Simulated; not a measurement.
The numbers below are computed, except where a source is named.
No26+, configuration [Xe] 4f14 5d8. Code: a radial shooting solver on a logarithmic mesh with Libxc functionals. Model: scalar-relativistic Kohn-Sham, LB94 model potential, spin-polarised, spherical densities, finite nucleus; open shells are filled with parallel spins first (spin-orbit coupling, left out, can overturn this in heavy ions); Fermi nuclear charge, rms radius 5.9 fm (estimated from 0.836 A^(1/3) + 0.57 fm).

Normalised radial functions P(r) = r R(r), r in bohr:

r          5s down    5d up  5d down
0.0007354   0.1905   0.0000   0.0000
0.0008358   0.2049   0.0000   0.0000
0.0009576   0.2209   0.0001   0.0001
0.001088    0.2366   0.0001   0.0001
0.001247    0.2535   0.0001   0.0001
0.001417    0.2697   0.0001   0.0001
0.001624    0.2869   0.0002   0.0002
0.001845    0.3027   0.0003   0.0003
0.002114    0.3186   0.0004   0.0004
0.002403    0.3323   0.0005   0.0005
0.002753    0.3448   0.0008   0.0008
0.003129    0.3539   0.0011   0.0011
0.003585    0.3598   0.0015   0.0015
0.004074    0.3606   0.0021   0.0021
0.004668    0.3554   0.0030   0.0030
0.005305    0.3435   0.0042   0.0042
0.006078    0.3218   0.0059   0.0059
0.006908    0.2917   0.0082   0.0082
0.007914    0.2480   0.0116   0.0116
0.008995    0.1950   0.0159   0.0159
0.01031     0.1254   0.0222   0.0223
0.01171     0.0479   0.0303   0.0304
0.01342    -0.0459   0.0419   0.0421
0.01525    -0.1422   0.0565   0.0567
0.01747    -0.2480   0.0770   0.0773
0.01986    -0.3445   0.1021   0.1024
0.02275    -0.4343   0.1362   0.1367
0.02586    -0.4965   0.1765   0.1771
0.02963    -0.5262   0.2289   0.2296
0.03367    -0.5086   0.2875   0.2884
0.03858    -0.4317   0.3585   0.3597
0.04384    -0.3005   0.4312   0.4326
0.05023    -0.1031   0.5092   0.5108
0.05709     0.1220   0.5757   0.5775
0.06541     0.3723   0.6272   0.6292
0.07434     0.5789   0.6443   0.6464
0.08517     0.7173   0.6135   0.6154
0.0968      0.7274   0.5251   0.5267
0.1109      0.5797   0.3595   0.3606
0.126       0.2926   0.1383   0.1387
0.1444     -0.1254  -0.1482  -0.1487
0.1641     -0.5436  -0.4328  -0.4342
0.188      -0.8970  -0.6986  -0.7008
0.2137     -1.0374  -0.8591  -0.8617
0.2448     -0.9063  -0.8796  -0.8822
0.2783     -0.5148  -0.7272  -0.7292
0.3188      0.1067  -0.3853  -0.3862
0.3624      0.7498   0.0638   0.0644
0.4151      1.3249   0.5918   0.5939
0.4718      1.6400   1.0406   1.0435
0.5406      1.6821   1.3721   1.3744
0.6144      1.4828   1.4939   1.4945
0.7039      1.1212   1.4148   1.4135
0.8         0.7519   1.1864   1.1840
0.9166      0.4223   0.8610   0.8586
1.042       0.2099   0.5573   0.5556
1.193       0.0832   0.3006   0.2997
1.356       0.0287   0.1430   0.1427
1.554       0.0073   0.0535   0.0535
1.766       0.0016   0.0173   0.0173
2.024       0.0002   0.0041   0.0041

5s down: eigenvalue -1134.3 eV, 4 radial nodes at r = 0.0126, 0.0534, 0.139, 0.312 bohr, <r> = 0.528 bohr, 90 % of the charge inside 0.740 bohr. 5d up: eigenvalue -782.30 eV, 2 radial nodes at r = 0.135, 0.356 bohr, <r> = 0.646 bohr, 90 % of the charge inside 0.917 bohr. 5d down: eigenvalue -781.03 eV, 2 radial nodes at r = 0.135, 0.356 bohr, <r> = 0.645 bohr, 90 % of the charge inside 0.916 bohr.

The run behind this took 0.29 s (wall time) on one thread (processor not recorded).
